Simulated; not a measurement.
Species: Ta3+. Configuration: [Kr] 4d10 4f14 5s2 5p4 5d2 5f2 (not the ground configuration).

Calculated with a radial shooting solver on a logarithmic mesh with Libxc functionals: Dirac Kohn-Sham, PBE, spin-unpolarised, spherical densities, point nucleus; open shells fill j = l - 1/2 first.

Energy parts (hartree):
| part | energy |
|---|---|
| total | -15619.7854 |
| kinetic | 17539.2697 |
| electron-nucleus | -38848.6299 |
| Hartree | 6005.2707 |
| exchange-correlation | -315.6958 |

Orbitals (lengths in bohr, moments of r in powers of bohr; r(90%) holds 90 % of the orbital's charge):
orbital  occ.  eigenvalue (hartree)  r(90%)   <1/r>      <r^2>
1s1/2       2             -2474.231  0.0340   85.48  0.0004785
2s1/2       2             -426.2236   0.122   20.76   0.007314
2p1/2       2             -407.3753   0.108   20.71   0.005232
2p3/2       4             -360.6877   0.118   17.50   0.006436
3s1/2       2             -98.92580   0.300   7.616    0.04784
3p1/2       2             -90.55874   0.292   7.529    0.04397
3p3/2       4             -80.50662   0.312   6.699    0.05059
3d3/2       4             -66.40044   0.285   6.592    0.03931
3d5/2       6             -64.21093   0.291   6.394    0.04113
4s1/2       2             -21.51175   0.659   3.195     0.2378
4p1/2       2             -18.06375   0.676   3.083     0.2459
4p3/2       4             -15.75153   0.724   2.795     0.2818
4d3/2       4             -10.09057   0.775   2.578     0.3094
4d5/2       6              -9.66580   0.792   2.508     0.3231
4f5/2       6              -2.62102    1.04   2.035     0.4858
4f7/2       8              -2.54719    1.05   2.006     0.5011
5s1/2       2              -4.28951    1.54   1.249      1.303
5p1/2       2              -3.25652    1.70   1.131      1.558
5p3/2       2              -2.90170    1.83   1.037      1.797
5d3/2       2              -1.50186    2.43  0.7869      3.052
5d5/2       0              -1.46178    2.49  0.7684      3.185
5f5/2       2              -0.50036    5.28  0.3495      14.19
5f7/2       0              -0.49866    5.30  0.3479      14.33

The highest occupied level is 5f5/2 at -13.616 eV. The configuration is held as typed, so some empty levels lie below it. The density falls to 0.001 e/bohr^3 at r = 4.85 bohr. Summed over all electrons, <r^2> = 56.84 bohr^2, which gives a Langevin (diamagnetic) susceptibility term of -45 x 10^-6 cm^3/mol.

The calculation behind this took 0.27 s on one thread (processor not recorded).
